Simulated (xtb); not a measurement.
Someone meant to run GFN2-xTB with ALPB(water) in xtb 6.7.1 on C$_{5}$H$_{14}$O$_{2}$Si (SMILES CCO[SiH](C)OCC), singlet, geometry from GFN2-xTB.

xtb was given this input:
```
$ xtb mol.xyz --gfn 2 --chrg 0 --uhf 0 --alpb thhf --json

# file mol.xyz
22

Si     0.06040446    -1.08594883     0.38606656
C     -0.64661609    -2.37946835    -0.80038166
O     -1.00725902     0.02071514     0.92308330
C     -1.84190591     0.89365459     0.20669717
C     -2.49410824     1.87533876     1.16934257
O      1.27231125    -0.44787467    -0.49246647
C      2.07923318     0.65568265    -0.17519698
C      2.59971576     1.29363643    -1.45504093
H      0.46998101    -1.57966187     1.69511181
H     -0.90975952    -1.95168858    -1.76405433
H     -1.54172500    -2.82251161    -0.37599970
H      0.06182869    -3.17971676    -0.98123172
H     -1.25737982     1.43578200    -0.54742763
H     -2.61076608     0.31085247    -0.31551604
H     -3.07225218     1.33297061     1.91251508
H     -3.15104801     2.54962564     0.62632650
H     -1.73192187     2.45576867     1.68289606
H      1.50612180     1.38509934     0.40935889
H      2.91641887     0.31085366     0.44385534
H      1.76898744     1.64375273    -2.06274217
H      3.24548671     2.13448130    -1.21660037
H      3.16203580     0.56188788    -2.02887932
```

Output, abridged:

```
   ID    Z sym.   atoms
    1   14 Si     1
    2    6 C      2, 4, 5, 7, 8
    3    8 O      3, 6
    4    1 H      9-22

           -------------------------------------------------
          |                Calculation Setup                |
           -------------------------------------------------

########################################################################
[ERROR] Program stopped due to fatal error
-2- Could not setup defaults
-1- solv_model_loadInternalParam: solvent: 'thhf' is not parametrized
########################################################################
```

### Question
Why isn't this the intended calculation, and what should change?

### Answer
The solvent name `thhf` is not on the ALPB list (it looks like a misspelt `thf`). The program stops before any SCF cycle: `-1- solv_model_loadInternalParam: solvent: 'thhf' is not parametrized`. Mend: give the intended solvent, `water`, as in the mended run.
```diff
-$ xtb mol.xyz --gfn 2 --chrg 0 --uhf 0 --alpb thhf --json
+$ xtb mol.xyz --gfn 2 --chrg 0 --uhf 0 --alpb water --json
```
The mended run converges to -27.79912 Eh.
